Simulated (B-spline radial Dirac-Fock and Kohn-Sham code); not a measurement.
# No⁴⁵⁺: eigenvalues, ΔSCF and the reference

System: No⁴⁵⁺, configuration [Kr] 4d10 4f11.

The density-functional columns are spherical, spin-unpolarised Dirac-Kohn-Sham results without Breit or QED terms: −ε is minus the orbital energy of the initial state and ΔSCF the difference of two total energies. The reference in the last column comes from ΔSCF Dirac-Fock with Breit, self-energy and vacuum polarisation, finite nucleus, configuration average. All numbers are from a radial B-spline solver, in eV; a selection of levels is shown. The Kohn-Sham columns are given as differences from the reference. For the 1s level of heavy atoms much of the gap between ΔSCF and the reference is the Breit and QED part, -1064.8 eV here; for other levels the error of the functional can be larger.

```
     level  LDA −ε − DF  LDA ΔSCF − DF  Dirac-Fock
    K (1s)       +128.7        +1077.5    151082.5
   L1 (2s)       -204.2           +1.4     31086.6
L2 (2p1/2)       -106.5         +160.5     30117.1
L3 (2p3/2)       -180.4          +17.1     23705.0
   M1 (3s)       -146.1          -69.1      9493.5
M2 (3p1/2)       -115.5          -32.7      9052.8
M3 (3p3/2)       -120.5          -49.6      7512.9
M4 (3d3/2)        -95.0          -12.6      6843.6
M5 (3d5/2)        -99.6          -20.8      6554.7
   N1 (4s)        -83.7          -42.5      3800.4
N2 (4p1/2)        -70.7          -28.9      3594.8
N3 (4p3/2)        -70.5          -32.8      3144.8
N4 (4d3/2)        -53.3          -14.6      2825.2
N5 (4d5/2)        -53.7          -16.1      2743.7
 N6,7 (4f)        -39.7           +0.7      2326.6
```

Values without a named source are computed, but for edge energies of neutral atoms, which are taken from tables.
